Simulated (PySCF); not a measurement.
Compound: C4H11N3Si2.
SMILES: `C[SiH](C)n1ncc([SiH3])n1`

Computed, not measured: TDDFT PBE0/def2-SVPD, vertical, gas phase, core orbitals frozen in the response (PySCF 2.14.0, density-fitted response routines). Isolated species at its PBE0-D3(BJ)/def2-SVP geometry (one conformer only). Torsions of this conformer, `[CH3:1][SiH:2]([CH3:3])[n:4]1[n:5][cH:6][c:7]([SiH3:8])[n:9]1`: C1–Si2–N4–N5 42°.

Orbital energies (eV): HOMO-3 -8.91, HOMO-2 -8.45, HOMO-1 -8.38, HOMO -7.70, LUMO -0.59, LUMO+1 0.52, LUMO+2 0.65.

**Question.** Among the lowest singlets, which states do these configurations lead, and at what energies: HOMO-1→LUMO, HOMO-2→LUMO+2, HOMO-3→LUMO, HOMO→LUMO, HOMO-2→LUMO, HOMO→LUMO+1, HOMO→LUMO+2?

**Answer.** 

```csv
state,leading configuration,weight,Δε (eV),E (eV),E − Δε (eV),f,other configurations
S1,HOMO-2→LUMO,0.94,7.86,6.03,-1.83,0.0001,–
S2,HOMO→LUMO,0.92,7.11,6.18,-0.93,0.303,–
S3,HOMO-3→LUMO,0.94,8.32,6.69,-1.63,0.0094,–
S4,HOMO-1→LUMO,0.69,7.79,6.99,-0.80,0.015,H→L+2 (21%)
S5,HOMO→LUMO+1,0.63,8.22,7.22,-1.00,0.0014,H→L+3 (30%)
S7,HOMO-2→LUMO+2,0.81,9.10,7.52,-1.57,0.0024,–
S8,HOMO→LUMO+2,0.67,8.35,7.59,-0.76,0.136,H-1→L (18%)
```

E − Δε runs from -1.83 to -0.76 eV. By orbital difference alone the order would be S2, S4, S1, S5, S3, S8, S7. Δε is the difference of the two orbital energies.

H and L stand for HOMO and LUMO. The other states: S6 7.49 eV, f 0.013, H→L+3 (56%), H→L+1 (31%); S9 7.62 eV, f 0.0046, H-4→L (93%); S10 7.73 eV, f 0.0073, H→L+4 (59%).

**Question.** Which computed triplets share their leading configuration (75% or more) with a singlet, and how far apart are the partners?

**Answer.** 

```csv
configuration,triplet,E(T) (eV),singlet,E(S) (eV),E(S) − E(T) (eV)
HOMO-2→LUMO,T3,5.20,S1,6.03,+0.83
HOMO-3→LUMO,T4,5.87,S3,6.69,+0.82
```

The 4 triplets are Tamm–Dancoff values, the singlets full response.

Summed over the main configurations (up to three a state, each over 8%) of all 10 singlets, the electron leaves HOMO with weight 4.19, HOMO-2 with weight 1.74, HOMO-3 with weight 0.94 and HOMO-4 with weight 0.93.

All these states lie below the vertical ionisation energy of 9.37 eV (ΔSCF).

Cost: the TDDFT PBE0/def2-SVPD run behind this (20 atoms in its input) needed 7.5 min of wall time on one thread of Arm Neoverse V1, with a peak memory of 1.1 GiB. The host was shared with other jobs, which can slow a run.
